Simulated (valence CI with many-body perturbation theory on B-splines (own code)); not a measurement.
Results of a calculation; reference values are marked as such.
**Level structure of Ac⁸³⁺**

Level of theory: configuration interaction combined with many-body perturbation theory (CI+MBPT): four valence electrons over a frozen Dirac-Fock core [He], a basis of 11 s, 11 p, 9 d, 7 f, 5 g, 2 h, 1 i functions for each j, with the one-electron correlation potential Σ1 (screened to all orders), the two-electron term Σ2, the three-electron term Σ3, Breit, model QED; selected single and double excitations, second order for the rest (own B-spline code, finite nucleus).

The last digits are not significant, and no measured levels were compared; by estimate large intervals hold to a few tenths of a per cent, small ones and those within an open d or f shell to about a per cent. Among the levels kept, up to 290 cm⁻¹ of a level comes from second order outside the variational space, and about a tenth of that is noise between levels of different J, which matters for small intervals.

Levels 46 to 90 of 100, with energies above the lowest level, (2s^2 2p1/2^2) J=0. "Leading %" is the weight of the configuration and term that name the level; weights of strongly mixed levels are sums over their largest components and can fall short. In the jj column 3d3/2^4 stands for four electrons in 3d with j = 3/2.

| No. | Configuration | Term | J | E (× 10³ cm⁻¹) | Leading % | g | Leading jj |
| --- | --- | --- | --- | --- | --- | --- | --- |
| 46 | 2s 2p2 3s | 3P | 1 | 161920 | 64 | 1.520 | 2s 2p1/2 2p3/2 3s (99 %) |
| 47 | 2s 2p2 3s | 3D | 3 | 161950 | 65 | 1.393 | 2s 2p1/2 2p3/2 3s (100 %) |
| 48 | 2s 2p2 3s | 3P | 2 | 162240 | 37 | 1.181 | 2s 2p1/2 2p3/2 3s (100 %) |
| 49 | 2s 2p2 3p | 5P° | 1 | 162630 | 39 | 1.834 | 2s 2p1/2 2p3/2 3p1/2 (100 %) |
| 50 | 2s 2p2 3p | 5D° | 2 | 162720 | 45 | 1.301 | 2s 2p1/2 2p3/2 3p1/2 (100 %) |
| 51 | 2s 2p2 3s | 3D | 1 | 162840 | 48 | 0.801 | 2s 2p1/2 2p3/2 3s (100 %) |
| 52 | 2s 2p2 3s | 3P | 0 | 162840 | 100 |  | 2s 2p1/2 2p3/2 3s (100 %) |
| 53 | 2s 2p2 3s | 3P | 1 | 162930 | 75 | 1.508 | 2s 2p1/2 2p3/2 3s (100 %) |
| 54 | 2s 2p2 3s | 1D | 2 | 162940 | 40 | 1.178 | 2s 2p1/2 2p3/2 3s (100 %) |
| 55 | 2s 2p2 3p | 3D° | 3 | 162970 | 32 | 1.172 | 2s 2p1/2 2p3/2 3p1/2 (100 %) |
| 56 | 2s 2p2 3p | 3P° | 2 | 163450 | 44 | 1.425 | 2s 2p1/2 2p3/2 3p1/2 (100 %) |
| 57 | 2s 2p2 3p | 3P° | 0 | 163760 | 50 |  | 2s 2p1/2 2p3/2 3p1/2 (100 %) |
| 58 | 2s 2p2 3p | 3D° | 1 | 163770 | 58 | 0.879 | 2s 2p1/2 2p3/2 3p1/2 (100 %) |
| 59 | 2s 2p2 3p | 3F° | 2 | 163780 | 44 | 0.894 | 2s 2p1/2 2p3/2 3p1/2 (100 %) |
| 60 | 2s 2p2 3p | 1P° | 1 | 164340 | 29 | 1.113 | 2s 2p1/2 2p3/2 3p1/2 (99 %) |
| 61 | 2p3 3s | 3P° | 2 | 166110 | 49 | 1.458 | 2p1/2^2 2p3/2 3s (99 %) |
| 62 | 2p3 3s | 1P° | 1 | 166210 | 32 | 1.114 | 2p1/2^2 2p3/2 3s (98 %) |
| 63 | 2p3 3p | 3P | 1 | 167060 | 33 | 1.446 | 2p1/2^2 2p3/2 3p1/2 (99 %) |
| 64 | 2p3 3p | 3D | 2 | 167060 | 26 | 1.126 | 2p1/2^2 2p3/2 3p1/2 (99 %) |
| 65 | 2s2 2p 3p | 3D | 3 | 168500 | 99 | 1.295 | 2s^2 2p3/2 3p3/2 (99 %) |
| 66 | 2s2 2p 3p | 1P | 1 | 168510 | 54 | 1.302 | 2s^2 2p3/2 3p3/2 (99 %) |
| 67 | 2s2 2p 3p | 3P | 2 | 168820 | 65 | 1.292 | 2s^2 2p3/2 3p3/2 (99 %) |
| 68 | 2s2 2p 3p | 1S | 0 | 169110 | 66 |  | 2s^2 2p3/2 3p3/2 (99 %) |
| 69 | 2s2 2p 3d | 3D° | 2 | 169410 | 51 | 1.017 | 2s^2 2p3/2 3d3/2 (99 %) |
| 70 | 2s2 2p 3d | 3F° | 3 | 169490 | 53 | 1.038 | 2s^2 2p3/2 3d3/2 (98 %) |
| 71 | 2s2 2p 3d | 3P° | 1 | 169540 | 54 | 1.041 | 2s^2 2p3/2 3d3/2 (99 %) |
| 72 | 2s2 2p 3d | 3P° | 0 | 169600 | 99 |  | 2s^2 2p3/2 3d3/2 (99 %) |
| 73 | 2s 2p2 3p | 5D° | 3 | 170760 | 50 | 1.467 | 2s 2p1/2 2p3/2 3p3/2 (100 %) |
| 74 | 2s 2p2 3p | 3P° | 1 | 170870 | 28 | 1.549 | 2s 2p1/2 2p3/2 3p3/2 (100 %) |
| 75 | 2s 2p2 3p | 3D° | 2 | 171020 | 45 | 1.376 | 2s 2p1/2 2p3/2 3p3/2 (98 %) |
| 76 | 2s 2p2 3p | 3F° | 4 | 171050 | 56 | 1.279 | 2s 2p1/2 2p3/2 3p3/2 (85 %) |
| 77 | 2s 2p2 3p | 3P° | 0 | 171180 | 78 |  | 2s 2p1/2 2p3/2 3p3/2 (100 %) |
| 78 | 2s 2p2 3p | 3P° | 2 | 171250 | 48 | 1.375 | 2s 2p1/2 2p3/2 3p3/2 (96 %) |
| 79 | 2s2 2p 3d | 3F° | 4 | 171330 | 84 | 1.227 | 2s^2 2p3/2 3d5/2 (84 %) |
| 80 | 2s 2p2 3p | 3D° | 3 | 171370 | 54 | 1.255 | 2s 2p1/2 2p3/2 3p3/2 (93 %) |
| 81 | 2s 2p2 3p | 1P° | 1 | 171410 | 42 | 1.079 | 2s 2p1/2 2p3/2 3p3/2 (99 %) |
| 82 | 2s2 2p 3d | 1D° | 2 | 171420 | 42 | 1.196 | 2s^2 2p3/2 3d5/2 (93 %) |
| 83 | 2s2 2p 3d | 3D° | 3 | 171580 | 60 | 1.191 | 2s^2 2p3/2 3d5/2 (89 %) |
| 84 | 2s 2p2 3d | 5F | 2 | 171600 | 43 | 1.129 | 2s 2p1/2 2p3/2 3d3/2 (100 %) |
| 85 | 2s 2p2 3d | 5D | 1 | 171650 | 46 | 1.132 | 2s 2p1/2 2p3/2 3d3/2 (100 %) |
| 86 | 2s 2p2 3d | 5D | 0 | 171680 | 81 |  | 2s 2p1/2 2p3/2 3d3/2 (100 %) |
| 87 | 2s 2p2 3d | 5F | 3 | 171690 | 45 | 1.126 | 2s 2p1/2 2p3/2 3d3/2 (99 %) |
| 88 | 2s2 2p 3d | 1P° | 1 | 171710 | 58 | 1.098 | 2s^2 2p3/2 3d5/2 (96 %) |
| 89 | 2s 2p2 3d | 3G | 4 | 171970 | 34 | 1.101 | 2s 2p1/2 2p3/2 3d3/2 (99 %) |
| 90 | 2s 2p2 3p | 3D° | 2 | 171980 | 37 | 1.337 | 2s 2p1/2 2p3/2 3p3/2 (100 %) |

Cost: the calculation behind this took 3.2 min of wall time on one thread of Arm Neoverse V2. The host was shared with other jobs.
